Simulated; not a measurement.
One change: `C[SiH2]CF` becomes `C[SiH2]C`.

PBE0-D4/def2-TZVP geometries, multiplicity 1. Each molecule was computed in one conformer, which needn't be the lowest.

```json
{"property": "zero-point energy (PBE0-D4/def2-TZVP) / kJ/mol", "`C[SiH2]CF`": "218.8"}
{"property": "HOMO–LUMO gap (PBE/def2-TZVPP) / eV", "`C[SiH2]CF`": "6.83"}
{"property": "HOMO energy (ωB97M-V/def2-TZVPP) / eV", "`C[SiH2]CF`": "-10.76"}
{"property": "HOMO–LUMO gap (PBE0/def2-TZVPP) / eV", "`C[SiH2]CF`": "9.19"}
{"property": "size of the dipole moment (ωB97M-V/def2-TZVPP) / D", "`C[SiH2]CF`": "1.45"}
{"property": "LUMO energy (B3LYP/def2-TZVPP) / eV", "`C[SiH2]CF`": "0.47"}
```

(1) What does the change do to each property? (An estimate is asked.)

Results:

(1) The calculation gave: 
```tsv
property	`C[SiH2]C`	shift
zero-point energy (PBE0-D4/def2-TZVP) / kJ/mol	236.3	17.5
HOMO–LUMO gap (PBE/def2-TZVPP) / eV	7.79	0.96
HOMO energy (ωB97M-V/def2-TZVPP) / eV	-11.08	-0.32
HOMO–LUMO gap (PBE0/def2-TZVPP) / eV	9.89	0.70
size of the dipole moment (ωB97M-V/def2-TZVPP) / D	0.79	-0.66
LUMO energy (B3LYP/def2-TZVPP) / eV	0.77	0.30
```

With PBE0 the HOMO falls by 0.37 eV and the LUMO rises by 0.33 eV, so the gap widens by about 0.70 eV. PBE moves the HOMO by -0.56 eV and ωB97M-V by -0.32 eV. Dipoles are sizes alone; their direction can turn.

B3LYP here is the variant with VWN-RPA as its local correlation; programs differ in this.

Positive LUMOs are unbound, so they and the gaps depend on the basis.

Wall-clock times of runs on species here (11 atoms): PBE0-D4/def2-TZVPP single point (2 runs), 2.4 to 3.8 s each; B97M-V/def2-TZVPP single point (2 runs), 7 to 13 s each; wB97M-V/def2-TZVPP single point (2 runs), 8.5 to 18 s each; PBE0-D4/def2-TZVP relaxation (2 runs), 10 to 26 s each; PBE0-D4/def2-TZVP vibrational analysis (2 runs), 87 s to 3.1 min each. They ran on 2 threads of Arm Neoverse V1 (where recorded). Some hosts were shared with other jobs. The program was a development build.
